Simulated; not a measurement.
A set of 12 reactions (isomerisation), with CCSD(T)/CBS values in kJ/mol:

```tsv
reaction	ΔE
`CO[SiH2]BO` → `OCOB[SiH3]`	140.7
`C=C[Si](N)(N)F` → `C=NC(F)[SiH2]N`	385.8
`CC(O)F` → `COCF`	68.7
`BNC(C)F` → `CN(C)BF`	-148.7
`C=CSCC` → `C=CC(C)S`	-3.0
`OC([SiH3])O[SiH3]` → `O[SiH2]C[SiH2]O`	-290.4
`NCCC=O` → `CN(C)C=O`	-43.4
`O/C([SiH3])=C/[SiH3]` → `C=C[SiH2]O[SiH3]`	-261.8
`O=C[SiH](O)S` → `O=C(S)O[SiH3]`	54.5
`COCC(=N)O` → `COC(O)C=N`	34.1
`CC(C)(C)C(=O)O` → `COC1CCCO1`	133.9
`C=C(Cl)O[SiH3]` → `O[SiH2]/C=C/Cl`	-74.3
```

Program: an electronic-structure code. Geometries: PBE0-D4/def2-TZVP. ΔE: electronic, gas phase. CCSD(T)/CBS is the MP2 limit (def2-TZVPP, def2-QZVPP) plus CCSD(T) − MP2 in def2-TZVPP, frozen cores. Double bonds are as drawn, so ΔE can hold a change between cis and trans. DFT in def2-TZVPP. B3LYP here is the variant with VWN-RPA as its local correlation; programs differ in this. One conformer a species, not always the lowest.

**Question.** Give the mean, mean absolute and largest difference (level minus CCSD(T)/CBS, kJ/mol) for: ωB97X-V, ωB97M-V, PBE, r2SCAN, PBE0, B3LYP, HF/def2-TZVPP, MP2/def2-TZVPP, SCS-MP2/def2-TZVPP, CCSD(T)/def2-TZVPP, HF/def2-QZVPP, MP2/def2-QZVPP, SCS-MP2/def2-QZVPP, HF/CBS(def2). (Estimate.)

**Answer.** Computed: 
```json
{"level": "ωB97X-V", "mean": "-1.4", "mean absolute": "10.2", "largest": "-25.5"}
{"level": "ωB97M-V", "mean": "0.1", "mean absolute": "5.3", "largest": "-12.1"}
{"level": "PBE", "mean": "0.5", "mean absolute": "16.6", "largest": "-45.2"}
{"level": "r2SCAN", "mean": "-0.1", "mean absolute": "9.8", "largest": "-18.5"}
{"level": "PBE0", "mean": "-0.6", "mean absolute": "11.2", "largest": "26.0"}
{"level": "B3LYP", "mean": "-1.1", "mean absolute": "9.2", "largest": "-23.9"}
{"level": "HF/def2-TZVPP", "mean": "-3.3", "mean absolute": "8.2", "largest": "-32.6"}
{"level": "MP2/def2-TZVPP", "mean": "-0.8", "mean absolute": "4.4", "largest": "-9.2"}
{"level": "SCS-MP2/def2-TZVPP", "mean": "-1.6", "mean absolute": "3.7", "largest": "-9.0"}
{"level": "CCSD(T)/def2-TZVPP", "mean": "-1.2", "mean absolute": "3.6", "largest": "-10.1"}
{"level": "HF/def2-QZVPP", "mean": "-3.3", "mean absolute": "8.7", "largest": "-35.9"}
{"level": "MP2/def2-QZVPP", "mean": "-0.1", "mean absolute": "5.9", "largest": "-14.0"}
{"level": "SCS-MP2/def2-QZVPP", "mean": "-0.9", "mean absolute": "3.0", "largest": "-10.0"}
{"level": "HF/CBS(def2)", "mean": "-3.3", "mean absolute": "8.8", "largest": "-36.3"}
```

The largest T1 diagnostic in the set is 0.015, for `O=C(S)O[SiH3]` (customary mark 0.02).

CCSD(T)/CBS is a level of theory with its own doubt, and the functionals carry their triple-zeta basis error, so these figures describe this set and don't rank the functionals.

Wall-clock times of runs on species here (9 to 17 atoms): PBE0-D4/def2-TZVPP single point (24 runs), 1.4 to 13 s each on 2 to 4 threads, plus one NVIDIA H100 GPU for 6 of the runs; wB97X-V/def2-TZVPP single point (24 runs), 2.3 to 18 s each on 2 to 4 threads, plus one NVIDIA H100 GPU for 6 of the runs; PBE0-D4/def2-TZVP relaxation (24 runs), 9 s to 1.7 min each on 2 to 4 threads, plus one NVIDIA H100 GPU for 6 of the runs; CCSD(T)/def2-TZVPP single point (24 runs), 3.7 s to 6.4 min each on 2 to 4 threads, plus one NVIDIA H100 GPU for 6 of the runs. They ran on various AMD EPYC, Arm Neoverse and Intel Xeon processors (where recorded). Some hosts and some GPUs were shared, so the times are rough. The program was a development build.
